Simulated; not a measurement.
Isoelectronic series with 52 electrons, all held in the configuration [Kr] 4d10 5s2 5p4, which need not be the ground one along the series. Method: Dirac Kohn-Sham, PBE, spin-unpolarised, spherical densities, finite nucleus; open shells are shared between the two j in proportion to 2j + 1; Fermi nuclear charge, rms radius of each element as measured or else 0.836 A^(1/3) + 0.57 fm; computed with a radial shooting solver on a logarithmic mesh with Libxc functionals. Total energies (hartree) and orbital eigenvalues (eV):

\begin{tabular}{lrrr}
ion & E (hartree) & 5p3/2 & 5p1/2 \\ \hline
Te & -6796.59382 & -5.7077 & -6.5000 \\
Xe2+ & -7448.74257 & -26.1483 & -27.6870 \\
Ba4+ & -8135.3197 & -53.1867 & -55.6749 \\
Ce6+ & -8856.6442 & -85.8621 & -89.5294 \\
Nd8+ & -9613.1172 & -123.7722 & -128.8787 \\
Sm10+ & -10405.1674 & -166.7005 & -173.5397 \\
Gd12+ & -11233.3525 & -214.5162 & -223.4185 \\
Dy14+ & -12098.2187 & -267.1352 & -278.4711 \\
Er16+ & -13000.3895 & -324.5016 & -338.6854 \\
Yb18+ & -13940.5019 & -386.5783 & -404.0719 \\
Hf20+ & -14919.2978 & -453.3409 & -474.6580 \\
W22+ & -15937.5563 & -524.7742 & -550.4851 \\
Os24+ & -16996.0808 & -600.8700 & -631.6066 \\
Pt26+ & -18095.8332 & -681.6256 & -718.0869 \\
Hg28+ & -19237.7380 & -767.0427 & -810.0010 \\
Pb30+ & -20422.8831 & -857.1261 & -907.4343 \\
Po32+ & -21652.3670 & -951.8842 & -1010.483 \\
\end{tabular}

Cost: 17 timed runs behind this took 0.11 to 0.13 s of wall time each (median 0.11 s), on one thread (processor not recorded).
